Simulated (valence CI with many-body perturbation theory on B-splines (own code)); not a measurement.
Og⁹⁶⁺: calculated level list

Level of theory: valence CI with perturbative core correlation (CI+MBPT): four valence electrons over a frozen Dirac-Fock core [Ar], radial functions for each j: 7 s, 7 p, 8 d, 6 f, 4 g, 1 h, with the one-electron correlation potential Σ1 (screened to all orders), the two-electron term Σ2, the three-electron term Σ3, Breit, model QED; selected single and double excitations, second order for the rest, scaled by the run's own slope (own B-spline code, finite nucleus).

The last digits are not significant, and no measured levels were compared; by estimate large intervals hold to a few tenths of a per cent, small ones and those within an open d or f shell to about a per cent. Excitations out of the core, of the other parity, are not computed and may begin above about 459 eV (a cautious bound); beyond it only levels of the ground parity were kept, without lifetimes. Only levels of the ground parity were solved; by the run's estimate the other parity begins above the list, which can be wrong where configurations are misplaced. The start configuration was taken from a lighter ion of the sequence.

Levels 1 to 5 of 5, with energies above the lowest level, (3d3/2^4) J=0. "Leading %" is the weight of the configuration and term that name the level; weights of strongly mixed levels are sums over their largest components and can fall short. In the jj column 3d3/2^4 stands for four electrons in 3d with j = 3/2.

| No. | Configuration | Term | J | E (eV) | Leading % | Leading jj | g | Second component |
| --- | --- | --- | --- | --- | --- | --- | --- | --- |
| 1 | 3d⁴ | ³P | 0 | 0.00 | 62 | 3d3/2^4 (100 %) |  | 20 % 3d⁴ ⁵D |
| 2 | 3d⁴ | ³P | 1 | 624.74 | 50 | 3d3/2^3 3d5/2 (100 %) | 1.470 | 50 % 3d⁴ ⁵D |
| 3 | 3d⁴ | ¹G | 4 | 640.03 | 28 | 3d3/2^3 3d5/2 (100 %) | 1.019 | 26 % 3d⁴ ³F |
| 4 | 3d⁴ | ¹D | 2 | 652.74 | 23 | 3d3/2^3 3d5/2 (100 %) | 1.135 | 21 % 3d⁴ ³D |
| 5 | 3d⁴ | ³F | 3 | 657.47 | 33 | 3d3/2^3 3d5/2 (100 %) | 1.054 | 20 % 3d⁴ ³G |

The ionisation energy to 3d³ ²D3/2 of the next ion comes out as 16044 eV. All 5 levels together are meant to be complete up to 459.37 eV.

Run time: the run behind this took 15 s of wall time on one thread of Intel Xeon at 2.3 GHz. The host was shared with other jobs.
